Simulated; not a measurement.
Minus the highest occupied eigenvalue as an estimate of the ionisation energy, Bk20+ to Bk39+. The LB94 potential has the -1/r tail that LDA and GGA lack but no energy functional. Calculated with a radial shooting solver on a logarithmic mesh with Libxc functionals: non-relativistic Kohn-Sham, LB94 model potential, spin-polarised, spherical densities, point nucleus; open shells are filled with parallel spins first (spin-orbit coupling, left out, can overturn this in heavy ions); relativity is left out, which matters for an element this heavy.

[
 {"species": "Bk20+", "configuration": "[Xe] 4f14 5d9", "HOMO": "5d down", "-e(HOMO) (eV)": "536.87", "<r> (bohr)": "0.732", "IE, NIST (eV)": "526", "kind": "theory"},
 {"species": "Bk21+", "configuration": "[Xe] 4f14 5d8", "HOMO": "5d down", "-e(HOMO) (eV)": "567.55", "<r> (bohr)": "0.725", "IE, NIST (eV)": "557", "kind": "theory"},
 {"species": "Bk22+", "configuration": "[Xe] 4f14 5d7", "HOMO": "5d down", "-e(HOMO) (eV)": "598.68", "<r> (bohr)": "0.718", "IE, NIST (eV)": "590", "kind": "theory"},
 {"species": "Bk23+", "configuration": "[Xe] 4f14 5d6", "HOMO": "5d down", "-e(HOMO) (eV)": "630.28", "<r> (bohr)": "0.711", "IE, NIST (eV)": "621", "kind": "theory"},
 {"species": "Bk24+", "configuration": "[Xe] 4f14 5d5", "HOMO": "5d up", "-e(HOMO) (eV)": "665.34", "<r> (bohr)": "0.707", "IE, NIST (eV)": "652", "kind": "theory"},
 {"species": "Bk25+", "configuration": "[Xe] 4f14 5d4", "HOMO": "5d up", "-e(HOMO) (eV)": "697.68", "<r> (bohr)": "0.700", "IE, NIST (eV)": "700", "kind": "theory"},
 {"species": "Bk26+", "configuration": "[Xe] 4f14 5d3", "HOMO": "5d up", "-e(HOMO) (eV)": "730.44", "<r> (bohr)": "0.694", "IE, NIST (eV)": "733", "kind": "theory"},
 {"species": "Bk27+", "configuration": "[Xe] 4f14 5d2", "HOMO": "5d up", "-e(HOMO) (eV)": "763.62", "<r> (bohr)": "0.688", "IE, NIST (eV)": "768", "kind": "theory"},
 {"species": "Bk28+", "configuration": "[Xe] 4f14 5d1", "HOMO": "5d up", "-e(HOMO) (eV)": "797.24", "<r> (bohr)": "0.682", "IE, NIST (eV)": "800", "kind": "theory"},
 {"species": "Bk29+", "configuration": "[Xe] 4f14", "HOMO": "5p", "-e(HOMO) (eV)": "942.39", "<r> (bohr)": "0.651", "IE, NIST (eV)": "960", "kind": "theory"},
 {"species": "Bk30+", "configuration": "[Kr] 4d10 4f14 5s2 5p5", "HOMO": "5p down", "-e(HOMO) (eV)": "977.97", "<r> (bohr)": "0.646", "IE, NIST (eV)": "1000", "kind": "theory"},
 {"species": "Bk31+", "configuration": "[Kr] 4d10 4f14 5s2 5p4", "HOMO": "5p down", "-e(HOMO) (eV)": "1014.0", "<r> (bohr)": "0.641", "IE, NIST (eV)": "1040", "kind": "theory"},
 {"species": "Bk32+", "configuration": "[Kr] 4d10 4f14 5s2 5p3", "HOMO": "5p up", "-e(HOMO) (eV)": "1052.2", "<r> (bohr)": "0.639", "IE, NIST (eV)": "1080", "kind": "theory"},
 {"species": "Bk33+", "configuration": "[Kr] 4d10 4f14 5s2 5p2", "HOMO": "5p up", "-e(HOMO) (eV)": "1088.7", "<r> (bohr)": "0.634", "IE, NIST (eV)": "1200", "kind": "theory"},
 {"species": "Bk34+", "configuration": "[Kr] 4d10 4f14 5s2 5p1", "HOMO": "5p up", "-e(HOMO) (eV)": "1125.7", "<r> (bohr)": "0.629", "IE, NIST (eV)": "1240", "kind": "theory"},
 {"species": "Bk35+", "configuration": "[Kr] 4d10 4f14 5s2", "HOMO": "5s", "-e(HOMO) (eV)": "1226.7", "<r> (bohr)": "0.616", "IE, NIST (eV)": "1360", "kind": "theory"},
 {"species": "Bk36+", "configuration": "[Kr] 4d10 4f14 5s1", "HOMO": "5s up", "-e(HOMO) (eV)": "1265.5", "<r> (bohr)": "0.612", "IE, NIST (eV)": "1410", "kind": "theory"},
 {"species": "Bk37+", "configuration": "[Kr] 4d10 4f14", "HOMO": "4f", "-e(HOMO) (eV)": "1688.1", "<r> (bohr)": "0.305", "IE, NIST (eV)": "1550", "kind": "theory"},
 {"species": "Bk38+", "configuration": "[Kr] 4d10 4f13", "HOMO": "4f down", "-e(HOMO) (eV)": "1758.5", "<r> (bohr)": "0.302", "IE, NIST (eV)": "1630", "kind": "theory"},
 {"species": "Bk39+", "configuration": "[Kr] 4d10 4f12", "HOMO": "4f down", "-e(HOMO) (eV)": "1829.9", "<r> (bohr)": "0.299", "IE, NIST (eV)": "1720", "kind": "theory"}
]

Reference values: NIST Atomic Spectra Database (exp. = measured, semi-emp. = semi-empirical, theory = theoretical value adopted there). Relativity is left out here, which matters for elements this heavy. Open shells are spherical and high-spin; term and fine-structure splittings are not resolved. For the highly charged ions the gap to NIST does not measure LB94 alone. Relativity, which these runs lack, binds the s electron of Bk36+ more strongly by about 28 eV (Dirac minus Schroedinger energy of a one-electron ion with the same level; inner penetration adds to it), while NIST minus -e(HOMO) is 144.54 eV. Steps in the NIST column where removal passes from j = l + 1/2 to j = l - 1/2 have no counterpart in these runs.

Cost: 20 timed runs behind this took 0.21 to 0.3 s of wall time each (median 0.27 s), on one thread (processor not recorded).
